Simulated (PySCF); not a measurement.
Isomers of C6H7P. Theory: PySCF, TDDFT CAM-B3LYP/def2-SVPD, vertical, gas phase, core orbitals frozen in the response. Geometries: GFN2-xTB; one conformer of each isolated species. Triplets are in the Tamm–Dancoff approximation. 'Strongest' means the level of largest summed f among the lowest 8 singlets; it needn't be the same kind of state in each.

**Question.** Rank by computed lowest singlet excitation energy, highest first.
A. `c1ccc(P)cc1`
B. `C#CC/P=C/C=C`
C. `Cc1ccccp1`
D. `P#CC1=CCCC1`

**Answer.** A (5.24 eV), C (4.78 eV), B (4.30 eV), D (3.78 eV).

```
      SMILES  S1 (eV)  f (strongest)  strongest (eV)  α (au)  first f ≥ 0.01 (nm)  HOMO (eV)    S1 mainly
   Pc1ccccc1     5.24           0.41            6.69    93.2                  218      -7.91    H→L (36%)
   Cc1ccccp1     4.78           0.40            6.51    92.7                  259      -8.06  H→L+1 (40%)
C#CC/P=C/C=C     4.30           0.38            4.48   104.3                  288      -7.69  H-1→L (62%)
 P#CC1=CCCC1     3.78           0.58            5.85    99.7                  305      -7.63  H→L+1 (46%)
```

H and L stand for HOMO and LUMO.

Mean S1 by what the SMILES shows (count): an aromatic ring 5.01 eV (2); a double or triple bond but no aromatic ring 4.04 eV (2).

- `Pc1ccccc1`: Löwdin shares by element: HOMO carbon 38% or more, phosphorus 32% (atoms not listed hold the other 30%); LUMO (one of a set within 0.03 eV) carbon 63% or more (atoms not listed hold the other 37%).
- `Cc1ccccp1`: Löwdin shares by element: HOMO carbon 46% or more, phosphorus 30% (atoms not listed hold the other 24%); LUMO carbon 46% or more, phosphorus 34% (atoms not listed hold the other 19%).
- `C#CC/P=C/C=C`: Löwdin shares by element: HOMO carbon 57% or more, phosphorus 28% (atoms not listed hold the other 15%); LUMO carbon 46% or more, phosphorus 38% (atoms not listed hold the other 16%).
- `P#CC1=CCCC1`: Löwdin shares by element: HOMO carbon 58% or more, phosphorus 27%; LUMO carbon 52% or more, phosphorus 37%.

Cost: 4 timed runs behind this (TDDFT CAM-B3LYP/def2-SVPD; inputs of 14 atoms) took 32 s to 1.7 min of wall time each, on one thread of Arm Neoverse N1 or Arm Neoverse V1 (where recorded). Some hosts were shared with other jobs, which can slow a run.
